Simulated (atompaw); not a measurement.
**PBE PAW (atompaw) dataset for potassium, scalar-relativistic all-electron reference.**

- Element: potassium (K)
- Generator: atompaw 4.2.0.5
- Type: PAW
- Functional: PBE
- Relativity: scalar-relativistic
- Frozen core: [Ne] 3s2
- Valence charge: 7
- Reference configuration: 3p6 4s1 4p0
- Partial waves: 4s (bound); 4s channel at 0.5 Ry; 3p (bound); 4p (bound, empty); 3d channel at -0.2 Ry; 3d channel at 2 Ry
- Local potential: bessel scheme, radius 2.55 bohr
- Core correction: smooth core density matched at 2.40 bohr
- Augmentation charge: sinc compensation charge, radius 2.30 bohr; PAW radius 3.00 bohr; waves and projectors: bloechl

All-electron outer shells of the reference configuration (PBE, scalar-relativistic, ld1.x):

```json
{"shell": "2p", "level (eV)": "-280.12", "outermost node (bohr)": "–", "outermost maximum (bohr)": "0.26"}
{"shell": "3s", "level (eV)": "-35.34", "outermost node (bohr)": "0.48", "outermost maximum (bohr)": "1.08"}
{"shell": "3p", "level (eV)": "-18.81", "outermost node (bohr)": "0.45", "outermost maximum (bohr)": "1.15"}
{"shell": "4s", "level (eV)": "-2.32", "outermost node (bohr)": "1.59", "outermost maximum (bohr)": "4.18"}
{"shell": "4p", "level (eV)": "-0.80", "outermost node (bohr)": "1.88", "outermost maximum (bohr)": "5.71"}
```

**Question.** Is a potential produced?

**Answer.** No. atompaw 4.2.0.5 stopped with "atompaw: The overlap operator has at least one negative eigenvalue!": the overlap operator built from these waves and projectors is not positive definite.

Run time: the atompaw run behind this lasted 2.5 s of wall time on one thread (processor not recorded).
